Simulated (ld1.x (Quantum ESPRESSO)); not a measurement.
# Pu ultrasoft: all-electron and pseudo phase curves

ld1.x (Quantum ESPRESSO) 7.5 input, shortened:

```
&input
   title='Pu', zed=94., rel=2, dft='PBE', iswitch=3,
   config='[Rn] 5f6 6d0 7s2 7p0', rel_dist='average'
 /
 &inputp
   pseudotype=3, tm=.true., lloc=-1, rcloc=3.70,
   nlcc=.true., new_core_ps=.true., rcore=0.90,
   which_augfun='PSQ', rmatch_augfun=1.30
 /
8
6S  1  0   2.00   0.00  1.80  2.15  0.0
7S  2  0   2.00   0.00  1.80  2.15  0.0
6P  2  1   6.00   0.00  2.90  3.05  0.0
7P  3  1   0.00   0.00  2.90  3.05  0.0
6D  3  2   0.00   0.00  4.10  4.35  0.0
6D  3  2   0.00   0.60  4.10  4.35  0.0
5F  4  3   6.00   0.00  1.45  1.85  0.0
5F  4  3   0.00   1.35  1.45  1.85  0.0
 &test
   configts(1)='5f6 6s2 6p6 6d0 7s2 7p0'
 /
```

Open shells are filled in proportion to 2j + 1 (rel_dist='average').

The phase is arctan(r·u′/u) with u = r·R(r), unwrapped; energies in Ry, scanned from -6 to 5 Ry. A pole is an energy at which the radial function vanishes at the test radius. The pseudo phase is shifted by a multiple of π to meet the all-electron one at the reference energy, and phase errors are pseudo minus all-electron; the curves can meet again beyond the range given. Levels narrower than the energy grid can be missing from the lists of poles.

For each channel, where are the poles, and over which energies does the pseudopotential scatter like the atom?

| channel | radius (bohr) | reference energy (Ry) | poles, all-electron | poles, pseudo | unbroken range about the reference energy with phases within 0.05 rad | phase error 1 Ry above the reference energy (rad) |
| --- | --- | --- | --- | --- | --- | --- |
| s | 4.71 | -0.28 | 0.10, 2.69 | 0.10, 2.66 | below 3.9 | -0.001 |
| p1/2 | 4.71 | -0.10 | 0.57, 3.32 | 0.57, 3.18 | below 1.6 | -0.002 |
| p3/2 | 4.71 | -0.06 | -1.46, 0.87, 3.83 | -1.46, 0.87, 3.55 | below 1.9 | -0.001 |
| d3/2 | 4.71 | -0.12 | 0.04, 1.94 | 0.04, 1.67 | below 1.6 | -0.046 |
| d5/2 | 4.71 | -0.09 | 0.10, 2.03 | 0.10, 1.72 | below 0.9 | -0.067 |
| f5/2 | 4.71 | -0.18 | -0.17, 1.47, 3.89 | -0.17, 1.47, 4.01 | below 2.4 | +0.001 |
| f7/2 | 4.71 | -0.11 | -0.09, 1.49, 3.93 | -0.09, 1.49, 4.05 | below 2.4 | +0.001 |

An occupied level of the Bessel-basis test differs from the generator's by 0.02 Ry, so cutoffs and ghosts were not judged.

Phases in the p3/2 channel:

```tsv
E (Ry)	all-electron	pseudo
-6.00	1.482	1.482
-5.74	1.480	1.480
-5.48	1.478	1.478
-5.22	1.476	1.476
-4.96	1.473	1.473
-4.70	1.470	1.470
-4.44	1.467	1.467
-4.18	1.464	1.464
-3.92	1.460	1.460
-3.66	1.456	1.456
-3.40	1.451	1.451
-3.14	1.445	1.445
-2.88	1.439	1.439
-2.62	1.432	1.432
-2.36	1.423	1.423
-2.10	1.412	1.412
-1.84	1.397	1.397
-1.58	1.364	1.364
-1.32	-1.756	-1.756
-1.06	-1.795	-1.795
-0.80	-1.841	-1.841
-0.54	-1.920	-1.920
-0.28	-2.106	-2.106
-0.02	-2.877	-2.877
0.24	-4.232	-4.232
0.50	-4.559	-4.559
0.76	-4.678	-4.679
1.02	-4.750	-4.752
1.28	-4.813	-4.816
1.54	-4.889	-4.897
1.80	-5.028	-5.057
2.06	-5.497	-5.720
2.32	-7.093	-7.299
2.58	-7.568	-7.629
2.84	-7.701	-7.736
3.10	-7.764	-7.792
3.36	-7.804	-7.830
3.62	-7.834	-7.862
3.88	-7.859	-7.892
4.14	-7.881	-7.927
4.40	-7.905	-7.977
4.66	-7.934	-8.075
4.92	-7.971	-8.434
```

Time and hardware: the calculation behind this needed 3.5 s of wall time on one thread (processor not recorded).
